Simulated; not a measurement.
`CB[SiH2]C` + `[AlH2][SiH2]Cl` → `CB[SiH2][SiH2][AlH2]` + `CCl`  (formal exchange of groups at the Si–C bond)

Calculated with an electronic-structure code (gas phase, PBE0-D4/def2-TZVP geometries, no zero-point term in ΔE). CCSD(T)/CBS adds triple-zeta CCSD(T) − MP2 to the extrapolated MP2 energy (def2 sets, frozen cores). This one scheme is used for every species. Functionals use def2-TZVPP. B3LYP here is the variant with VWN-RPA as its local correlation; programs differ in this. Each species was taken in one conformer, which may not be the lowest.

| species | B3LYP-D4 energy (Eh) |
| --- | --- |
| `CB[SiH2]C` | -396.05182 |
| `[AlH2][SiH2]Cl` | -994.65075 |
| `CB[SiH2][SiH2][AlH2]` | -890.49272 |
| `CCl` | -500.16164 |

(1) Work out ΔE.

Largest T1 diagnostic among the species: 0.014.

Answers

(1) ΔE = (-890.49272) + (-500.16164) − (-396.05182) − (-994.65075) = 0.04821 Eh = +126.6 kJ/mol. CCSD(T)/CBS gives +127.5 kJ/mol.

The D4 term adds −11.4 kJ/mol with B3LYP and −6.3 kJ/mol with PBE0; it sums over pairs of atoms, weighted by their polarisabilities, and B3LYP, whose exchange is more repulsive, gets the larger term. In def2-TZVPP, CCSD(T) changes the Hartree–Fock value by −36.2 kJ/mol (the triples alone add −6.8 kJ/mol) and MP2 changes it by −27.1 kJ/mol.

Wall-clock times of runs on species here (5 to 15 atoms): PBE0-D4/def2-TZVPP single point (4 runs), 1.3 to 6 s each; PBE0-D4/def2-TZVP vibrational analysis (3 runs), 16 s to 5.3 min each. They ran on 2 to 4 threads of Arm Neoverse V1 or Arm Neoverse V2 (where recorded). Some hosts were shared, and the program was a development build.
